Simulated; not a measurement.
Reactions of FH8NSi3, SMILES `F[SiH2]N[SiH2][SiH3]`.

Isolated molecules relaxed with PBE0-D4/def2-TZVP; ΔE leaves out vibrations. CBS: MP2 limit from def2 TZ/QZ plus the TZ coupled-cluster correction, frozen cores. This one scheme is used for every species, atoms too. No spin–orbit coupling; open shells (•) take unrestricted orbitals. Spin–orbit coupling would lower the free atoms: a little for F, Si. Bonds to Se are less sure, by a few kJ/mol each and by 10 to 20 or more in all where they break to atoms, as the def2 sets lack core-valence functions. Scalar relativity is left out up to krypton. One conformer a species, not always the lowest.

Order these by ΔE at CCSD(T)/CBS, lowest first. (Best estimate.)
A. `F[SiH2]N[SiH2][SiH3]` + `N[SiH2]O[SiH3]` → `[SiH3]N[SiH2]O[SiH3]` + `F[SiH2]N[SiH3]`
B. `F[SiH2]N[SiH2][SiH3]` + `OB(O)F` → `OB(F)O[SiH3]` + `F[SiH2]N[SiH3]`
C. `F[SiH2]N[SiH2][SiH3]` + `[SiH3]B1C[SiH2]1` → `[SiH3]B1C[SiH]1[SiH3]` + `F[SiH2]N[SiH3]`
D. `F[SiH2]N[SiH2][SiH3]` + `B[SeH]` → `B[Se][SiH2]F` + `N[SiH2][SiH3]`
E. `F[SiH2]N[SiH2][SiH3]` + `[OH][AlH][CH2]F` → `F[CH2][AlH][O][SiH3]` + `F[SiH2]N[SiH3]`
F. `F[SiH2]N[SiH2][SiH3]` + `OBO` → `OBO[SiH2][SiH3]` + `N[SiH2]F`
G. `F[SiH2]N[SiH2][SiH3]` → F• + 8 H• + N• + 3 Si•

E (-26.2 kcal/mol), B (-21.9 kcal/mol), A (-14.1 kcal/mol), F (-7.9 kcal/mol), C (-3.9 kcal/mol), D (+5.5 kcal/mol), G (+1018.0 kcal/mol).

Largest T1 diagnostic: 0.015, for `[SiH3]B1C[SiH]1[SiH3]`.

Wall times of runs on species here (5 to 14 atoms): PBE0-D4/def2-TZVP relaxation (16 runs), 9.5 s to 4 min each on 2 to 4 threads, plus one NVIDIA H100 GPU for 2 of the runs; PBE0-D4/def2-TZVP vibrational analysis (9 runs), 31 s to 4.2 min each on 2 to 4 threads, plus one NVIDIA H100 GPU for one of the runs. They ran on various AMD EPYC, Arm Neoverse and Intel Xeon processors (where recorded). Some hosts and some GPUs were shared, and the program was a development build.
